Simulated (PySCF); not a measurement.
# Simulated absorption spectrum

Species: C3H10AlNS.
Structure used (PBE0-D3(BJ)/def2-SVP), in Å, numbered top down from 1:
```
atom  x, y, z in Å
C1    -0.766    1.675   -0.067
S2    -1.107    0.134   -0.942
C3    -1.793   -0.875    0.389
Al4    1.143   -0.860   -1.244
C5     1.719   -0.696    0.669
N6     2.259    0.355    1.171
H7    -1.711    2.108    0.288
H8    -0.073    1.498    0.768
H9    -0.303    2.354   -0.796
H10   -2.771   -0.473    0.688
H11   -1.108   -0.902    1.247
H12   -1.923   -1.889   -0.012
H13    1.770    0.295   -2.164
H14    0.690   -2.278   -1.829
H15    1.511   -1.487    1.424
H16    2.445    1.039    0.422
```

Theory: PySCF, TDDFT wB97X-D/def2-SVPD, vertical, gas phase, core orbitals frozen in the response.

Broadening: Gaussians 0.25 eV wide at half height, area fixed by f = 4.319×10⁻⁹ ∫ε dν̃. The width is an assumption, not a result. The curve ends short of the highest state used, and states not computed would add to its high-energy end.

```tsv
E (eV)	ε (L mol⁻¹ cm⁻¹)
3.44	0
3.59	12
3.73	88
3.87	110
4.01	24
4.16	1
4.30	0
4.44	0
4.58	0
4.73	0
4.87	0
5.01	0
5.15	0
5.30	0
5.44	0
5.58	0
5.72	2
5.86	75
6.01	707
6.15	1145
6.29	650
6.43	651
6.58	948
6.72	2203
```

Problem. Where are the band maxima, and which computed states make them?

Solution. 325 nm (3.82 eV), ε about 120, made up of S1 (100%); 202 nm (6.13 eV), ε about 1200, made up of S2 (65%) and S3 (34%) (ε in L mol⁻¹ cm⁻¹; maxima over ε = 5, shares over 10%). At its high-energy end, 6.72 eV, the curve is still rising (ε about 2200, from S6 and S7). The states used: S1 3.82 eV (f 0.0011); S2 6.09 eV (f 0.0074); S3 6.18 eV (f 0.0042); S4 6.39 eV (f 0.0008); S5 6.44 eV (f 0.0046); S6 6.72 eV (f 0.015); S7 6.93 eV (f 0.035); S8 7.06 eV (f 0.083); S9 7.08 eV (f 0.119); S10 7.32 eV (f 0.010).

Problem. Does any computed singlet lie in the visible range?

Solution. No computed singlet lies in the visible range (380 to 750 nm); the lowest, at 325 nm, stands 0.56 eV above its violet end (3.26 eV); a Tamm–Dancoff triplet lies at 404 nm, without intensity as long as spin–orbit coupling is left out.

Problem. On this curve, what absorbance would a 10⁻⁴ mol/L sample give at 308 nm over a 1 cm path?

Solution. 308 nm is 4.025 eV, where ε is about 19 L mol⁻¹ cm⁻¹, so A = ε c l ≈ 0.0019 (Beer–Lambert, with the gas-phase spectrum and the assumed width).

Problem. Coming from long wavelengths, where does ε first pass 100 L mol⁻¹ cm⁻¹?

Solution. At about 331 nm (3.75 eV), 0.07 eV below S1.

The vertical ionisation energy (ΔSCF) is 8.50 eV, 1.18 eV above S10.

Hardware: Arm Neoverse V1, one thread (shared host). Cost: 70 s wall, 1.1 GiB resident at most.

One conformer stands for the species.
